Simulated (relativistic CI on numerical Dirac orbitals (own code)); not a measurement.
Method of calculation: Dirac-Coulomb-Breit CI, separate exchange-only KLI orbitals for each configuration, a model potential for QED, unscaled Slater integrals (own radial code, finite nucleus).

The strongest absorption lines from the ground level of an ion, among the configurations computed and to levels below about 712 eV (vacuum wavelength in Å, gf): 20.815 (0.014), 24.109 (0.21), 25.331 (6.4), 25.631 (4.3e-05), 26.290 (0.00035), 26.426 (1.4), 26.636 (0.0025), 27.329 (1.7e-05).

Question: Which ion is it?
A. Bh L
B. Mc LVIII
C. Lr XLVI
D. Bh XLVIII

Answer: A. Bh L has 58 electrons and the ground level 4s²4p⁶4d¹⁰4f¹² ³H6; the strongest line goes to 4s²4p⁶4d⁹4f¹³ ³G°5. The pattern of lines fixes the number of electrons, and along that sequence the line energies rise steadily with the charge (about as its square where n changes within one kind of shell, about linearly where n is kept but much faster in heavy ions where fine structure, which grows about as Z⁴, sets the gap, and irregularly where shells cross), which fixes Z. Configurations outside the model, such as inner-shell arrays, can give stronger lines. At this charge energies of transitions that change n are usually good to better than 1 %, and those within a shell (Δn = 0) to a few per cent.

LS names give the leading component of a level, which can be under half, so a name can repeat, a term be missing and a line seem to break the LS rules.

Run time: the calculation behind this took 1.7 s (wall time) on one thread (processor not recorded).
